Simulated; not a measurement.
Coulomb parameter of the 5f shell of the thorium ion Th+ in the model configuration [Rn] 5f1 6d1 7s1, as a second difference U = [E(n + 0.5) + E(n - 0.5) - 2 E(n)] / (0.5)^2 with all orbitals relaxed. "Bare": the charge of the atom changes with n. "Screened": the 7s shell takes up the change at fixed total charge, which measures U(5f,5f) + U(7s,7s) - 2 U(5f,7s). Calculated with a radial shooting solver on a logarithmic mesh with Libxc functionals: scalar-relativistic Kohn-Sham, BLYP, spin-unpolarised, spherical densities, finite nucleus; Fermi nuclear charge, rms radius 5.7848 fm.

\begin{tabular}{lrr}
case & configuration & E - E(n) (eV) \\ \hline
start & [Rn] 5f1 6d1 7s1 & 0.000 \\
bare +0.5 & [Rn] 5f1.5 6d1 7s1 & -2.270 \\
bare -0.5 & [Rn] 5f0.5 6d1 7s1 & 4.735 \\
screened +0.5 & [Rn] 5f1.5 6d1 7s0.5 & 1.310 \\
screened -0.5 & [Rn] 5f0.5 6d1 7s1.5 & -0.657 \\
\end{tabular}

U(bare) = 9.862 eV, U(screened by 7s) = 2.611 eV, against the Slater integral F0(5f,5f) = 14.654 eV with frozen orbitals.

Run times: 5 timed runs behind this needed 0.19 to 0.2 s of wall time each (median 0.2 s), on one thread (processor not recorded).
